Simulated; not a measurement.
Results of a calculation; reference values are marked as such.
Correlation energies from several functionals, in hartree. Species: Ba8+ [Kr] 4d10 5s2; At55+ [Ar] 3d10 4s2; Cn [Rn] 5f14 6d10 7s2. Level of theory: non-relativistic Kohn-Sham, exchange-only PBE, spin-polarised, spherical densities, point nucleus (a radial shooting solver on a logarithmic mesh with Libxc functionals). Every spin shell is full or empty, so the densities are truly spherical. Functionals are evaluated on that one density, not self-consistently.

functional     Ba8+    At55+       Cn
PW92        -4.9583  -3.9320  -12.201
Chachiyo    -4.9007  -3.9104  -12.082
PBEsol      -3.0755  -2.0122  -8.2388
P86         -3.0943  -2.3370  -8.2911
PW91        -2.9532  -2.0045  -7.9212
AM05        -4.6292  -3.6525  -11.578
OP (B88)    -2.5075  -1.6813  -6.1719
revTPSS     -2.7477  -1.7551  -7.4641
SCAN        -2.7126  -1.7673  -7.4727
B95         -3.4126  -2.5880  -9.2825

Run times: 3 timed runs behind this took 0.16 to 0.41 s of wall time each, on one thread (processor not recorded).
